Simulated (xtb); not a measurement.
A geometry relaxed with GFN2-xTB run with xtb 6.7.1, charge 1, multiplicity 1:

```xyz
9

C      1.1603     0.2477     0.0487
N      0.1130    -0.5844     0.1602
C     -1.1687    -0.2034     0.0433
H      0.9685     1.3099    -0.1509
H      1.8676    -0.2110    -0.6742
H      1.8074     0.0809     0.9360
H     -1.6504    -0.8920    -0.6833
H     -1.3864     0.8538    -0.1560
H     -1.7112    -0.6014     0.9271
```

Q: Write the SMILES and the bond lengths and angles.

A: `C[N+]C`
Bonded distances (Å): C1–N2 1.342, C1–H4 1.098, C1–H5 1.111, C1–H6 1.111, N2–C3 1.342, C3–H7 1.111, C3–H8 1.098, C3–H9 1.111. Angles (°): N2–C1–H4 118.6, N2–C1–H5 107.2, N2–C1–H6 107.2, H4–C1–H5 113.1, H4–C1–H6 113.1, H5–C1–H6 95.0, C1–N2–C3 124.2, N2–C3–H7 107.2, N2–C3–H8 118.6, N2–C3–H9 107.2, H7–C3–H8 113.1, H7–C3–H9 95.0, H8–C3–H9 113.1.
